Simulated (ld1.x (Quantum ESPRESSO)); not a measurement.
An all-electron radial function and its pseudo partner (Np)

Columns: radius, all-electron u(r) and pseudo u(r) of the 7p shell (level -1.41 eV) of neptunium in the configuration [Rn] 5f4 6d1 7s1.75 7p0.25; LDA (PZ), scalar-relativistic, TM scheme, ld1.x (Quantum ESPRESSO) 7.5.

| r (bohr) | all-electron | pseudo |
| --- | --- | --- |
| 0.210 | 0.0552 | -0.0012 |
| 0.420 | -0.0373 | -0.0049 |
| 0.630 | -0.1138 | -0.0112 |
| 0.840 | -0.0063 | -0.0200 |
| 1.050 | 0.1183 | -0.0316 |
| 1.260 | 0.1860 | -0.0460 |
| 1.470 | 0.1932 | -0.0635 |
| 1.680 | 0.1573 | -0.0842 |
| 1.890 | 0.0964 | -0.1082 |
| 2.100 | 0.0242 | -0.1355 |
| 2.310 | -0.0503 | -0.1660 |
| 2.520 | -0.1218 | -0.1994 |
| 2.730 | -0.1873 | -0.2349 |
| 2.940 | -0.2454 | -0.2716 |
| 3.150 | -0.2956 | -0.3082 |
| 3.360 | -0.3381 | -0.3430 |
| 3.570 | -0.3731 | -0.3745 |
| 3.780 | -0.4012 | -0.4014 |
| 3.990 | -0.4229 | -0.4229 |
| 4.200 | -0.4389 | -0.4389 |
| 4.410 | -0.4499 | -0.4499 |
| 4.620 | -0.4564 | -0.4564 |
| 4.830 | -0.4590 | -0.4590 |
| 5.040 | -0.4582 | -0.4582 |
| 5.250 | -0.4545 | -0.4545 |
| 5.460 | -0.4483 | -0.4483 |

Question: How many radial nodes do the two functions have?

Answer: The all-electron 7p function has n − l − 1 = 5 (the table is too coarse to show those close to the nucleus); the pseudo-wave has 0, since the states of the same l below it are removed with the core.

Question: At about which radius was the pseudo-wave matched?

Answer: 4.20 bohr. The columns agree to 0.0005 from 3.78 bohr on; several derivatives are matched, so the curves merge somewhat inside the radius.

Question: Where does each function peak?

Answer: Outermost all-electron maximum near 4.83 bohr, pseudo maximum near 4.83 bohr (to the table’s step).

Question: Is the pseudo-wave norm-conserving?

Answer: Yes: the TM scheme keeps the norm inside the radius equal to the all-electron one, which fixes the energy derivative of the logarithmic derivative at the level.

The calculation behind this took 3.3 s (wall time) on one thread (processor not recorded).
